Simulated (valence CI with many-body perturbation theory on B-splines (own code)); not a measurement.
Level structure of Db LXXXIII

Method: configuration interaction combined with many-body perturbation theory (CI+MBPT): five valence electrons over a frozen Dirac-Fock core [Ar], a basis of 7 s, 7 p, 8 d, 6 f, 4 g, 1 h functions for each j, with the one-electron correlation potential Σ1 (screened to all orders), the two-electron term Σ2, the three-electron term Σ3, Breit, model QED; selected single and double excitations, second order for the rest, scaled by the run's own slope (own B-spline code, finite nucleus).

The last digits are not significant, and no measured levels were compared; by estimate large intervals hold to a few tenths of a per cent, small ones and those within an open d or f shell to about a per cent. Excitations out of the core, of the other parity, are not computed and may begin above about 405 eV (a cautious bound); beyond it only levels of the ground parity were kept, without lifetimes. Only levels of the ground parity were solved; by the run's estimate the other parity begins above the list, which can be wrong where configurations are misplaced.

Levels 1 to 26 of 26, with energies above the lowest level, (3d3/2^4 3d5/2) J=5/2. "Leading %" is the weight of the configuration and term that name the level; weights of strongly mixed levels are sums over their largest components and can fall short. In the jj column 3d3/2^4 stands for four electrons in 3d with j = 3/2.

| No. | Configuration | Term | J | E (eV) | Leading % | Leading jj | g |
| --- | --- | --- | --- | --- | --- | --- | --- |
| 1 | 3d5 | 2D | 5/2 | 0.00 | 29 | 3d3/2^4 3d5/2 (100 %) | 1.195 |
| 2 | 3d5 | 6S | 5/2 | 349.58 | 27 | 3d3/2^3 3d5/2^2 (100 %) | 1.289 |
| 3 | 3d5 | 2H | 11/2 | 363.75 | 48 | 3d3/2^3 3d5/2^2 (100 %) | 1.070 |
| 4 | 3d5 | 4G | 7/2 | 364.84 | 28 | 3d3/2^3 3d5/2^2 (100 %) | 1.148 |
| 5 | 3d5 | 4D | 3/2 | 370.16 | 36 | 3d3/2^3 3d5/2^2 (100 %) | 1.078 |
| 6 | 3d5 | 2G | 9/2 | 375.36 | 39 | 3d3/2^3 3d5/2^2 (100 %) | 1.108 |
| 7 | 3d5 | 2D | 5/2 | 383.38 | 44 | 3d3/2^3 3d5/2^2 (100 %) | 1.104 |
| 8 | 3d5 | 2F | 7/2 | 389.33 | 38 | 3d3/2^3 3d5/2^2 (100 %) | 1.041 |
| 9 | 3d5 | 2S | 1/2 | 394.21 | 38 | 3d3/2^3 3d5/2^2 (99 %) | 1.653 |
| 10 | 3d5 | 2D | 3/2 | 423.02 | 69 | 3d3/2^3 3d5/2^2 (99 %) | 0.802 |
| 11 | 3d5 | 6S | 5/2 | 713.41 | 41 | 3d3/2^2 3d5/2^3 (99 %) | 1.329 |
| 12 | 3d5 | 4G | 11/2 | 723.95 | 52 | 3d3/2^2 3d5/2^3 (100 %) | 1.078 |
| 13 | 3d5 | 4D | 7/2 | 726.54 | 52 | 3d3/2^2 3d5/2^3 (100 %) | 1.194 |
| 14 | 3d5 | 4G | 9/2 | 728.24 | 66 | 3d3/2^2 3d5/2^3 (100 %) | 1.126 |
| 15 | 3d5 | 2I | 13/2 | 729.15 | 100 | 3d3/2^2 3d5/2^3 (100 %) | 1.050 |
| 16 | 3d5 | 4D | 1/2 | 740.70 | 80 | 3d3/2^2 3d5/2^3 (100 %) | 0.375 |
| 17 | 3d5 | 2F | 5/2 | 741.71 | 43 | 3d3/2^2 3d5/2^3 (100 %) | 1.009 |
| 18 | 3d5 | 4P | 3/2 | 741.92 | 54 | 3d3/2^2 3d5/2^3 (100 %) | 1.137 |
| 19 | 3d5 | 2H | 9/2 | 748.61 | 54 | 3d3/2^2 3d5/2^3 (100 %) | 1.077 |
| 20 | 3d5 | 2G | 7/2 | 751.94 | 61 | 3d3/2^2 3d5/2^3 (100 %) | 0.963 |
| 21 | 3d5 | 2D | 3/2 | 756.34 | 80 | 3d3/2^2 3d5/2^3 (99 %) | 0.851 |
| 22 | 3d5 | 4F | 5/2 | 758.57 | 66 | 3d3/2^2 3d5/2^3 (100 %) | 1.036 |
| 23 | 3d5 | 2G | 7/2 | 766.87 | 50 | 3d3/2^2 3d5/2^3 (100 %) | 1.009 |
| 24 | 3d5 | 4P | 1/2 | 768.80 | 52 | 3d3/2^2 3d5/2^3 (99 %) | 1.715 |
| 25 | 3d5 | 2G | 9/2 | 780.89 | 82 | 3d3/2^2 3d5/2^3 (100 %) | 1.093 |
| 26 | 3d5 | 2P | 3/2 | 807.19 | 74 | 3d3/2^2 3d5/2^3 (100 %) | 1.160 |

The ionisation energy to 3d4 3P_0 of the next ion comes out as 11443 eV (NIST: 11440 ± 170 eV (theoretical)). All 26 levels together are meant to be complete up to 404.57 eV.

The calculation behind this took 38 s of wall time on one thread of Intel Xeon at 2.3 GHz. The host was shared, so the time is rough.
